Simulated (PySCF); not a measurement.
3-methoxypropanenitrile (C4H7NO), SMILES COCCC#N. Atoms are numbered in the order given.

```xyz
13

C      0.3380     2.7081     0.0000
O     -0.4561     1.5506     0.0000
C      0.2890     0.3669     0.0000
C     -0.7080    -0.7906     0.0000
C     -0.0391    -2.0964     0.0000
N      0.5079    -3.1148     0.0000
H      0.9857     2.7603     0.8973
H      0.9857     2.7603    -0.8973
H     -0.3362     3.5762     0.0000
H      0.9447     0.3030     0.8922
H      0.9447     0.3030    -0.8922
H     -1.3556    -0.7162    -0.8871
H     -1.3556    -0.7162     0.8871
```
Charge 0, spin multiplicity 1.

Geometry: ωB97X-D3(BJ)/def2-SVP. The values are those of a single conformer.

The numbers are results of PBE/def2-TZVP in PySCF, not measurements.

ESP charges are fitted to the potential on shells at 1.4 to 2.0 van der Waals radii. Atomic charges (e):

```csv
atom,meta-Löwdin,ESP fit,Löwdin,Mulliken,IAO
C1,-0.14,-0.29,-0.37,-0.22,-0.22
O2,-0.36,-0.26,0.17,-0.23,(withheld)
C3,0.01,0.30,-0.34,-0.08,-0.04
C4,-0.23,-0.43,-0.24,-0.04,-0.30
C5,0.10,0.41,-0.21,-0.32,(withheld)
N6,-0.22,-0.48,0.06,0.06,-0.24
H7,0.10,0.11,0.10,0.11,0.13
H8,0.10,0.11,0.10,0.11,0.13
H9,0.13,0.16,0.12,0.14,0.16
H10,0.10,0.02,0.13,0.10,(withheld)
H11,0.10,0.02,0.13,0.10,(withheld)
H12,0.16,0.17,0.17,0.14,(withheld)
H13,0.16,0.17,0.17,0.14,(withheld)
```

### Question
Fill in the missing entries. (The exact figures need the calculation; the answer reports its results.)

### Answer

- O2, IAO: -0.37
- C5, IAO: 0.13
- H10, IAO: 0.13
- H11, IAO: 0.13
- H12, IAO: 0.19
- H13, IAO: 0.19

Computed Mayer and Wiberg (Löwdin basis) orders of the bonds:
| bond | Mayer | Wiberg |
|---|---|---|
| C1–O2 | 1.00 | 1.53 |
| O2–C3 | 1.05 | 1.51 |
| C3–C4 | 0.99 | 1.20 |
| C4–C5 | 0.98 | 1.30 |
| C5–N6 | 3.13 | 3.34 |
| C1–H7 | 0.96 | 0.93 |
| C1–H8 | 0.96 | 0.93 |
| C1–H9 | 0.97 | 0.93 |
| C3–H10 | 0.94 | 0.86 |
| C3–H11 | 0.94 | 0.86 |
| C4–H12 | 0.92 | 0.81 |
| C4–H13 | 0.92 | 0.81 |
